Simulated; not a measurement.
All-electron atom: Si V in [Ne] (the NIST ground configuration).

All-electron calculation, Dirac Kohn-Sham, XLYP, spin-unpolarised, spherical densities, finite nucleus; Fermi nuclear charge, rms radius 3.1224 fm. Program: a radial shooting solver on a logarithmic mesh with Libxc functionals.

Energy parts (eV):
| part | energy |
|---|---|
| total | -7791.042 |
| kinetic | 7815.794 |
| electron-nucleus | -18050.677 |
| Hartree | 2981.116 |
| exchange-correlation | -537.275 |

Orbitals (lengths in bohr, moments of r in powers of bohr; <r^-3> diverges for s and p1/2; r(90%) holds 90 % of the orbital's charge):
orbital,occ.,eigenvalue (eV),<1/r>,r(90%),<r^-3>
1s1/2,2,-1842.983,13.64,0.199,-
2s1/2,2,-192.3217,2.597,0.889,-
2p1/2,2,-149.1178,2.492,0.889,-
2p3/2,4,-148.4560,2.479,0.892,48.91
3s1/2,0,-52.1571,0.8031,2.52,-

The highest occupied level is 2p3/2 at -148.46 eV. The density falls to 0.001 e/bohr^3 at r = 1.80 bohr. For comparison, the ionisation energy in NIST's Atomic Spectra Database is 166.77 eV (measured). In exact Kohn-Sham theory the highest level is minus the ionisation energy, but local and semilocal functionals leave it too shallow, through self-interaction and a potential that decays too fast; potentials with the right tail come closer.

The calculation behind this took 0.06 s (wall time) on one thread (processor not recorded).
